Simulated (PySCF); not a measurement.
Gas-phase reaction: (CH3)3SiOH + 3 O = Si(OH)3OCH3 + 2 CH2

Computed with PySCF and rigid-rotor harmonic-oscillator thermochemistry at 1 bar. † marks an energy on the PBE0/def2-TZVP geometry and frequencies; other levels use their own. Open shells (unrestricted): O (multiplicity 3, electronic degeneracy 9), CH2 (multiplicity 3); the rest are closed-shell singlets. Spin-orbit splitting is ignored; it lowers the true energy and changes the entropy of O. B3LYP is the form with VWN-RPA correlation. No R ln 2 is added for the mirror-image form of Si(OH)3OCH3. Si(OH)3OCH3: computed as isolated molecules; such fragments, hydroxides, amides, oligomers or adducts are transient or little studied in the gas. The harmonic model lacks anharmonicity and excited electronic states, which grow with temperature; levels with a mode under 35 cm⁻¹ are left out. Internal rotation in (CH3)3SiOH, Si(OH)3OCH3 is treated as a harmonic vibration of one conformer, which makes the entropy rough.

```json
[
 {"level": "B3LYP/def2-TZVP†", "ΔE electronic, kJ": "-748", "ΔH°(298 K), kJ": "-755", "ΔS°(298 K), J/K": "-88", "ΔG°(1400 K), kJ": "-624"},
 {"level": "PBE0/def2-TZVP", "ΔE electronic, kJ": "-735", "ΔH°(298 K), kJ": "-742", "ΔS°(298 K), J/K": "-88", "ΔG°(1400 K), kJ": "-611"},
 {"level": "r2SCAN/def2-TZVP†", "ΔE electronic, kJ": "-798", "ΔH°(298 K), kJ": "-805", "ΔS°(298 K), J/K": "-88", "ΔG°(1400 K), kJ": "-674"},
 {"level": "ωB97M-V/def2-TZVP†", "ΔE electronic, kJ": "-750", "ΔH°(298 K), kJ": "-757", "ΔS°(298 K), J/K": "-88", "ΔG°(1400 K), kJ": "-626"},
 {"level": "ωB97X-V/def2-TZVP†", "ΔE electronic, kJ": "-726", "ΔH°(298 K), kJ": "-733", "ΔS°(298 K), J/K": "-88", "ΔG°(1400 K), kJ": "-602"}
]
```
ΔH° is lowest at r2SCAN/def2-TZVP† and highest at ωB97X-V/def2-TZVP†. No reference value is set beside these.
